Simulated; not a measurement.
Isolated molecules relaxed with PBE0-D4/def2-TZVP; ΔE leaves out vibrations. CBS: MP2 limit from def2 TZ/QZ plus the TZ coupled-cluster correction, frozen cores. This one scheme is used for every species. DFT in def2-TZVPP. One conformer a species, not always the lowest.

Reaction (hydrogenolysis of a C–N bond): `NC([SiH3])=S` + H₂ → `[SiH3]C=S` + NH₃

(1) Is it downhill or uphill in electronic energy at CCSD(T)/CBS, and by how much? (Best estimate.)

(2) What do these levels give: revPBE-D4, r2SCANh-D4, ωB97M-V, B2PLYP, PBE-QIDH, r2SCAN0? (Best estimate.)

Largest T1 diagnostic among the species: 0.018.

## Answers

(1) The program gave: Nearly level: ΔE = +0.9 kJ/mol.

(2) The program gave: revPBE-D4 32.3, r2SCANh-D4 24.8, ωB97M-V 10.6, B2PLYP 8.3, PBE-QIDH 12.6, r2SCAN0 19.1 kJ/mol.

From r2SCAN to r2SCAN0 (25 % exact exchange), in def2-TZVPP and without D4, ΔE moves by −7.0 kJ/mol. At CCSD(T), def2-SVP lies +8.6 kJ/mol from the extrapolated value and def2-TZVPP −1.7 kJ/mol. In def2-TZVPP, CCSD(T) changes the Hartree–Fock value by +10.8 kJ/mol (the triples alone add +6.2 kJ/mol) and MP2 changes it by +20.4 kJ/mol.

Wall times of runs on species here (2 to 9 atoms): CCSD(T)/def2-SVP single point (4 runs), 0.1 to 3.7 s each; PBE0-D4/def2-TZVP vibrational analysis (4 runs), 0.15 s to 2.5 min each. They ran on 2 threads of AMD EPYC 7R13 or Arm Neoverse V1 (where recorded). Some hosts were shared, so the times are rough. The program was a development build.
